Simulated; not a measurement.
Al(CO)F3 (AlCOF₃). Total charge 0; singlet. Geometry r2SCAN-D4/def2-SVP, basis def2-TZVP.

```
run  HOMO (eV)  LUMO (eV)
  A      -8.98      -4.11
  B     -11.44      -2.86
  C     -11.06      -2.98
  D     -13.92      -0.40
  E      -9.49      -3.93
```

LC-ωPBE has ω = 0.4 bohr⁻¹.

Task: The runs used LC-ωPBE, PBE, PBE0, r2SCAN, r2SCAN0. Estimate which is which.

Result: A PBE (0 % exact exchange); B r2SCAN0 (25 % exact exchange); C PBE0 (25 % exact exchange); D LC-ωPBE (range-separated); E r2SCAN (0 % exact exchange). Exact exchange lowers occupied and raises empty levels; among semilocal functionals meta-GGAs tend to open the gap a little, and such runs are hard to tell apart. The gap grows from 4.87 eV (PBE) to 13.53 eV (LC-ωPBE).

Time and hardware: 5 timed runs behind this (inputs of 6 atoms) took 0.9 to 2.1 s of wall time each (median 1.4 s), on 4 threads of Intel Xeon at 2.6 GHz. The hosts were shared with other jobs. The program was a development build.
